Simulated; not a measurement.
Values are calculated unless marked as measured or tabulated.
Fe2+, configuration [Ne] 3s2 3p5.5 3d6 4p0.5 (fractional occupations, a model configuration). Level of theory: scalar-relativistic Kohn-Sham, SCAN, spin-unpolarised, spherical densities, finite nucleus; meta-GGA in the generalised Kohn-Sham scheme; Fermi nuclear charge, rms radius 3.7377 fm (a radial shooting solver on a logarithmic mesh with Libxc functionals).

Local quantities along the radius. ELF = 1/(1 + alpha^2) is the electron localisation function; alpha = (tau - tau_W)/tau_unif compares the Pauli kinetic energy density with that of the uniform gas. tau is taken from the large components.

```
   r/bohr * ELF (the largest magnitude, 1, reaches the edge; | marks zero)
 0.002237 |                                                      *
  0.00296 |                                                      *
 0.003916 |                                                      *
 0.005223 |                                                      *
  0.00691 |                                                      *
 0.009217 |                                                      *
  0.01219 |                                                      *
  0.01614 |                                                      *
  0.02152 |                                                      *
  0.02848 |                                                      *
  0.03798 |                                                    *
  0.05025 |                                              *
  0.06649 |                            *
  0.08868 |              *
   0.1173 |                    *
   0.1565 |                                     *
   0.2071 |                                            *
    0.274 |                                      *
   0.3654 |            *
   0.4835 |             *
   0.6449 |                                    *
   0.8532 |                                         *
    1.129 |                                 *
    1.506 |             *
    1.992 |   *
    2.657 | *
    3.516 | *
    4.652 |*
    6.205 *
    8.209 *
```

On this mesh the ELF has minima near r = 0.089, 0.42 bohr, which separate the shells, and maxima near 0.21 (0.82), 0.85 (0.76).

Timing: the run behind this took 0.13 s of wall time on one thread of Arm Neoverse N1. The host was shared with other jobs.
